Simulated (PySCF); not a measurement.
Geometry (Å), atoms numbered from 1 in this order:
```xyz
29

Zn    0.8077    0.0255    0.8182
Br   -0.0109    0.0559    3.0346
Br    3.0304    0.0116    0.0211
N     0.0060    1.8182   -0.0287
C    -1.4256    1.9378    0.2394
C     0.7431    2.8652    0.6886
C     0.2893    1.8941   -1.4604
H    -1.8060    2.9303   -0.0657
H    -1.6081    1.7856    1.3127
H    -1.9763    1.1690   -0.3208
H     0.5498    2.7708    1.7664
H     1.8202    2.7357    0.5124
H     0.4310    3.8687    0.3443
H     1.3591    1.7059   -1.6290
H    -0.2895    1.1286   -1.9966
H     0.0173    2.8853   -1.8684
N    -0.0051   -1.7944    0.0417
C     0.2964   -1.9468   -1.3798
C     0.7084   -2.8128    0.8217
C    -1.4415   -1.8811    0.2955
H     0.0161   -2.9541   -1.7403
H     1.3708   -1.7815   -1.5431
H    -0.2639   -1.2024   -1.9629
H     1.7893   -2.7064    0.6533
H     0.5028   -2.6600    1.8905
H     0.3872   -3.8285    0.5250
H    -1.6351   -1.6752    1.3577
H    -1.9736   -1.1327   -0.3088
H    -1.8329   -2.8816    0.0334
```

Geometry: PBE0-D3(BJ)/def2-SVP; GIAO shifts from PySCF, gas phase, non-relativistic, averaged over equivalent atoms.

At B3LYP/pcSseg-1 (pcSseg-2 on Zn) (381 basis functions):
```tsv
atoms	δ (ppm)
Br2/Br3	-399.2
N4/N17	50.2
C5/C6/C7/C18/C19/C20	48.8
H8/H9/H10/H11/H12/H13/H14/H15/H16/H21/H22/H23/H24/H25/H26/H27/H28/H29	2.53
```

Referencing at the same level of theory: ⁷⁹Br (2544.71 ppm) against HBr; ¹⁵N (263.54 ppm) vs NH3; ¹³C (179.24 ppm), ¹H (31.38 ppm) against TMS.

Task: What do these become at PBE/pcSseg-1 (pcSseg-2 on Zn)?

Result: 
```json
{"atoms": "Br2/Br3", "δ at PBE/pcSseg-1 (pcSseg-2 on Zn)": "-351.8", "change": "+47.4"}
{"atoms": "N4/N17", "δ at PBE/pcSseg-1 (pcSseg-2 on Zn)": "56.2", "change": "+6.0"}
{"atoms": "C5/C6/C7/C18/C19/C20", "δ at PBE/pcSseg-1 (pcSseg-2 on Zn)": "49.6", "change": "+0.8"}
{"atoms": "H8/H9/H10/H11/H12/H13/H14/H15/H16/H21/H22/H23/H24/H25/H26/H27/H28/H29", "δ at PBE/pcSseg-1 (pcSseg-2 on Zn)": "2.57", "change": "+0.04"}
```

Referencing at the same level of theory: HBr for ⁷⁹Br (σ = 2551.78 ppm); ¹⁵N (σ = 265.06 ppm) against NH3; TMS for ¹³C (σ = 180.03 ppm) and ¹H (σ = 31.20 ppm).

The largest change is at Br2/Br3 (bromine bonded to Zn). Cost: 381 basis functions, 3.3 min wall time (6.9 min CPU) on 2 threads of an Intel Xeon Platinum 8259CL, shared host.

Relativistic effects, spin–orbit coupling among them, are left out; they matter for Br and for the light atoms bonded to it. The averaged H atoms aren't alike in the static structure (σ from 28 to 30 ppm); the average presumes fast exchange among these sites. Experimental scales use liquid or dissolved standards, which lie at an offset from isolated NH3 (liquid NH3: subtract about 20 ppm).
